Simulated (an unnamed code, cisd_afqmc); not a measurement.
System: GeH$_{2}$, charge 0, singlet. GeH2 (SMILES [GeH2]).
B3LYP-D3(BJ)/def2-TZVP minimum from the unnamed code:
```
Ge
H 1 1.5993
H 1 1.5993 2 90.65
```
Charge 0, spin multiplicity 1.

Atomisation energy term by term, kcal/mol (programs: unnamed code, cisd_afqmc). Radicals and triplets start from unrestricted determinants; spin-orbit coupling is neglected. Cores are frozen in correlated methods (noble-gas shells, and filled d and f shells in the p block). No relativity. AFQMC is phaseless with a CISD trial state; ± is one standard error, without the phaseless bias. Outlying blocks are dropped, and bars are widened where a walk drifts. Over all cases where full CI ran beside it in this data, AFQMC minus full CI had a median of +0.1 mEh and passed +0.4 mEh in a tenth of the cases. CBS(X,Y): correlation extrapolated as X^-3, Hartree-Fock from the larger set (Q,5: extrapolated as (X+1)exp(-9√X)). A bracket is a step between two methods taken in the basis named. Full CI freezes restricted core orbitals, also for open shells; the composite that ends in it estimates full CI at the basis-set limit. For partners of very few electrons the exact lower level stands in for a higher one. The restricted determinant of H2Ge ([GeH2], singlet) is unstable towards broken spin symmetry in at least one set run.

```
term                                                basis  kcal/mol
-----------------------  --------------------------------  --------
Hartree-Fock                         CBS(cc-pVQZ,cc-pV5Z)     97.66
CCSD correlation                     CBS(cc-pVQZ,cc-pV5Z)     42.67
(T)                                  CBS(cc-pVQZ,cc-pV5Z)      1.01
CCSDT(Q) - CCSD(T)                                cc-pV5Z      0.15
FCI - CCSDT(Q)                                    cc-pVDZ      0.01
minus zero-point energy  B3LYP-D3(BJ)/def2-TZVP, harmonic     -6.77
sum: D0                                                       134.7
```

The step beyond CCSD(T) by other levels: FCI in cc-pVDZ 0.20; CCSDTQ in cc-pVDZ 0.19; AFQMC/CISD in cc-pVDZ 0.18 ± 0.07; CCSDT(Q) in cc-pVDZ 0.19; CCSDTQ in cc-pVTZ 0.14; AFQMC/CISD in cc-pVTZ 0.10 ± 0.22; CCSDT(Q) in cc-pVTZ 0.13; CCSDT(Q) in cc-pVQZ 0.14 kcal/mol.
